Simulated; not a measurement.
Input:

Input:
```yaml
crystal:
  periodic: [false, false, false]
  atoms:
    - {symbol: Si, position_ang: [-0.08199055, 0.00434720, -0.02222995]}
    - {symbol: Cl, position_ang: [1.83787324, -0.02802835, 0.10879199]}
    - {symbol: H, position_ang: [-0.85800695, 1.23800523, -0.04368712]}
    - {symbol: H, position_ang: [-0.89803169, -1.20208640, -0.07437610]}
basis:
  gaussian:
    orbitals: def2-TZVP
hamiltonian:
  xc: b3lyp
  dispersion: d3bj
total_charge: 1
relax: {f_tol: 0.002, max_steps: 150}
```

### Question
What final total energy does it print?

### Answer
-750.65896 Eh (B3LYP-D3(BJ)/def2-TZVP). The basis has 86 functions.
